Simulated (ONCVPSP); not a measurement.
## Building the ONCV potential for Mo (PBE, scalar-relativistic).

molybdenum (Mo), optimised norm-conserving Vanderbilt (ONCV), made with ONCVPSP 4.0.1 (PBE, scalar-relativistic). Core [Kr], reference 4d5 5s1. Waves: 5s: rc 2.30 bohr, ncon 4, nbas 8, qcut 3.3 1/bohr, 2 projectors, debl 2.5 Ha; p scattering state at 0.08 Ha: rc 2.40 bohr, ncon 4, nbas 7, qcut 3.5 1/bohr, 2 projectors, debl 3.4 Ha; 4d: rc 2.00 bohr, ncon 4, nbas 9, qcut 8.2 1/bohr, 2 projectors, debl 3.6 Ha. Local part: polynomial inside 1.60 bohr (lpopt 5, dvloc0 0 Ha). Core correction: Teter function, fcfact 5, rcfact 1.6.

Problem. Is a potential produced?

Solution. No. ONCVPSP 4.0.1 stopped with "optimize: ERROR ps0norm > uunorm, code will stop": the continuity conditions at rc already need more norm inside rc than the all-electron wave has, so norm conservation cannot be met. It happened in the s channel.

Run time: the ONCVPSP run behind this lasted 0.39 s of wall time on one thread (processor not recorded).
